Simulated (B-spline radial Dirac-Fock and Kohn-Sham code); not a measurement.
How the binding energies of Th²⁰⁺ add up

System: Th²⁰⁺, configuration [Xe] 4f14 5d2; nuclear rms radius 5.7848 fm (A = 232).

The run's input, task.json:

```json
{"items": [{
  "Z": 90,
  "q": 20,
  "cfg": [[1, 0, 2], [2, 0, 2], [2, 1, 6], [3, 0, 2], [3, 1, 6], [3, 2, 10], [4, 0, 2], [4, 1, 6], [4, 2, 10], [4, 3, 14], [5, 0, 2], [5, 1, 6], [5, 2, 2]],
  "A": 232,
  "rrms": 5.7848,
  "do": ["binding"]
}]}
```

Run with: `python xray_run.py task.json out`

Calculated with a radial atomic solver, using Dirac-Fock energy differences between relaxed states, corrected for Breit and QED terms. Correlation and solid-state effects are left out. Energies are counted from the vacuum level.

All terms are in eV, carry their sign (relaxation lowers the binding energy) and add up to the binding energy; ⟨r⟩ is the mean radius of the orbital in the initial state.

```
subshell  −ε (Koopmans)  relaxation    Breit  self-energy  vacuum polarisation  binding energy  ⟨r⟩ (bohr)
       K       110873.2      -91.77  -444.78      -312.36                75.53        110099.9       0.014
      L1        21076.6      -50.99   -54.61       -50.29                11.67         20932.4       0.058
      L2        20297.7      -56.56   -90.17        -3.85                 1.24         20148.3       0.048
      L3        16859.9      -50.99   -49.06        -4.55                -0.36         16754.9       0.057
      M1         5681.8      -24.98   -10.80       -11.82                 2.72          5636.9       0.152
      M2         5329.5      -26.45   -18.19        -1.20                 0.32          5284.0       0.143
      M3         4532.6      -23.47    -9.25        -1.19                -0.11          4498.6       0.161
      M4         3973.8      -26.95    -8.06         0.77                -0.12          3939.5       0.139
      M5         3811.5      -25.95    -5.33         0.35                -0.11          3780.5       0.144
      N1         1782.7       -7.46    -2.56        -3.12                 0.72          1770.2       0.330
      N2         1623.5       -7.59    -4.34        -0.26                 0.08          1611.4       0.329
      N3         1414.3       -6.20    -1.96        -0.26                -0.04          1405.9       0.363
      N4         1158.1       -6.50    -1.44         0.23                -0.04          1150.3       0.361
      N5         1118.9       -6.09    -0.79         0.13                -0.04          1112.1       0.372
      N6          783.6       -6.75    -0.13         0.19                -0.03           776.9       0.361
      N7          773.7       -6.52     0.16         0.16                -0.03           767.4       0.366
      O1          700.0       -0.96    -0.69        -0.84                 0.19           697.7       0.674
      O2          631.5       -0.96    -1.10        -0.06                 0.02           629.4       0.694
      O3          576.4       -0.74    -0.49        -0.06                -0.01           575.2       0.753
    O4,5          474.7       -0.57    -0.22         0.05                -0.01           473.9       0.824
```

For the deepest level, K (1s), the Breit terms make up -0.404 % of the binding energy, QED -0.215 % and orbital relaxation -0.083 %.

Spin-orbit splittings: 2p 3393.4 eV, 3p 785.4 eV, 3d 159.0 eV, 4p 205.6 eV, 4d 38.22 eV, 4f 9.48 eV, 5p 54.22 eV.

Going to the tabulated ground configuration of the next ion removes an electron from O4,5 (5d), computed at 473.9 eV. NIST lists 480 ± 4 eV as the ionisation energy of this species (theoretical), +6.05 eV from the computed value. Where a p, d or f shell is open in either ion the computed value averages over both j values and all terms, while the table refers to the lowest levels; that difference holds spin-orbit splitting (largest in heavy or highly charged ions), term energies where several electrons share open shells, and correlation, and it can reach 10 % or more.
